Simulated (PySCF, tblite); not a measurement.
Isomers of [C8H12]- (charge -1 and doublet state). Computed with GFN2-xTB (tblite): harmonic, unscaled wavenumbers at the GFN2-xTB geometry, gas phase. Errors from tens to a few hundred cm⁻¹ against measured bands are possible. One conformer each. Open shells enter through the occupations alone, without spin polarisation, and single modes of such species can be off by tens of per cent.

Electronic energies: B3LYP/pcH-1 single points on the GFN2-xTB geometries (PySCF, gas phase).

```json
{"SMILES": "CC(C)[C-]1[CH]C=CC1", "electronic energy, lowest = 0 (kJ/mol)": "13.2"}
{"SMILES": "C[C-](C)[C]1C=CCC1", "electronic energy, lowest = 0 (kJ/mol)": "0.0"}
{"SMILES": "CC[CH-][C]1C=C[C@H]1C", "electronic energy, lowest = 0 (kJ/mol)": "98.8"}
```

Task: How do GFN2-xTB zero-point energies change the relative energies?

Result: 
```csv
SMILES,ZPE (kJ/mol),of it from modes above 1550 cm⁻¹,electronic (kJ/mol),"with ZPE, lowest = 0 (kJ/mol)",lowest mode (cm⁻¹),rings
C[C-](C)[C]1C=CCC1,440.3,215.9,0.0,0.0,57,1
CC(C)[C-]1[CH]C=CC1,440.8,208.0,13.2,13.8,27,1
CC[CH-][C]1C=C[C@H]1C,441.6,220.5,98.8,100.1,69,1
```

The zero-point energies span 1.3 kJ/mol, from `C[C-](C)[C]1C=CCC1` to `CC[CH-][C]1C=C[C@H]1C`. The order is unchanged.

Task: And how do the electronic energies of GFN2-xTB itself compare?

Result: `C[C-](C)[C]1C=CCC1` 0.0; `CC(C)[C-]1[CH]C=CC1` 18.0; `CC[CH-][C]1C=C[C@H]1C` 111.4 kJ/mol, lowest = 0. Against the energies above, taken from the same isomer `C[C-](C)[C]1C=CCC1`, the largest difference is 12.6 kJ/mol.

Task: What do entropy and thermal enthalpy add at 298.15 K and 1 bar (rigid rotor, harmonic oscillator, one conformer each)?

Result: 
| SMILES | point group | symmetry number | S (J/(mol K)) | H − H(0) (kJ/mol) | ZPE + H − H(0) − TS (kJ/mol) |
| --- | --- | --- | --- | --- | --- |
| C[C-](C)[C]1C=CCC1 | C1 | 1 | 410.6 | 28.28 | 346.1 |
| CC(C)[C-]1[CH]C=CC1 | Cs | 1 | 396.4 | 26.62 | 349.3 |
| CC[CH-][C]1C=C[C@H]1C | C1 | 1 | 396.7 | 27.34 | 350.6 |

S holds R ln(2S + 1) for the spin.

Wall-clock times with 20 atoms in the input: PySCF (3 runs), 87 s to 1.8 min each. They ran on one thread of Arm Neoverse V1 or Arm Neoverse V2. The hosts were shared with other jobs, which can slow a run.
